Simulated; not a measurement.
Correlation energies from several functionals, in hartree. Species: Hf4+ [Xe] 4f14; Rh4+ [Kr] 4d5. Method: non-relativistic Kohn-Sham, PBE, spin-polarised, spherical densities, point nucleus; computed with a radial shooting solver on a logarithmic mesh with Libxc functionals. Every spin shell is full or empty, so the densities are truly spherical. Functionals are evaluated on that one density, not self-consistently.

[
 {"functional": "PW92", "Hf4+": "-7.1723", "Rh4+": "-3.9656"},
 {"functional": "VWN5", "Hf4+": "-7.2024", "Rh4+": "-3.9840"},
 {"functional": "PZ", "Hf4+": "-7.1766", "Rh4+": "-3.9569"},
 {"functional": "Wigner", "Hf4+": "-3.7061", "Rh4+": "-2.1125"},
 {"functional": "Chachiyo", "Hf4+": "-7.0933", "Rh4+": "-3.9082"},
 {"functional": "PBE", "Hf4+": "-4.1588", "Rh4+": "-2.1588"},
 {"functional": "PBEsol", "Hf4+": "-4.6649", "Rh4+": "-2.4511"},
 {"functional": "PW91", "Hf4+": "-4.4735", "Rh4+": "-2.3433"},
 {"functional": "OP (B88)", "Hf4+": "-3.6659", "Rh4+": "-2.0069"},
 {"functional": "TPSS", "Hf4+": "-4.1586", "Rh4+": "-2.1607"},
 {"functional": "SCAN", "Hf4+": "-4.2044", "Rh4+": "-2.1415"},
 {"functional": "r2SCAN", "Hf4+": "-4.2205", "Rh4+": "-2.1573"},
 {"functional": "B95", "Hf4+": "-5.1871", "Rh4+": "-2.6372"},
 {"functional": "Tao-Mo", "Hf4+": "-4.0627", "Rh4+": "-2.0786"}
]

Timing: of two timed runs behind this, the shorter took 0.28 s of wall time and the longer 0.39 s, on one thread (processor not recorded).
